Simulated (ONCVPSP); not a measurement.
LDA (Perdew-Zunger) ONCV dataset for hydrogen (H), scalar-relativistic all-electron reference.

- Element: hydrogen
- Generator: ONCVPSP 4.0.1
- Type: optimised norm-conserving Vanderbilt (ONCV)
- Functional: LDA (Perdew-Zunger)
- Relativity: scalar-relativistic
- Frozen core: none
- Valence charge: 1
- Reference configuration: 1s1
- Partial waves: 1s: rc 0.90 bohr, ncon 4, nbas 8, qcut 7.1 1/bohr, 1 projector; p scattering state at 0.18 Ha: rc 0.80 bohr, ncon 5, nbas 9, qcut 9 1/bohr, 2 projectors, debl 1.5 Ha
- Local potential: polynomial inside 0.60 bohr (lpopt 5, dvloc0 0 Ha)
- Core correction: none

What the tests gave:

```json
{
 "Cutoffs needed": "19 Ha and 41 Ha (the cutoffs (Ha) at which the residual kinetic energy of the hardest occupied pseudo-wave falls to 1 and 0.1 mHa per electron)",
 "Ghost test": "no bound ghost flagged; no localised positive-energy state flagged"
}
```

Generation and tests took about 2.3 s on one core of a shared server CPU.
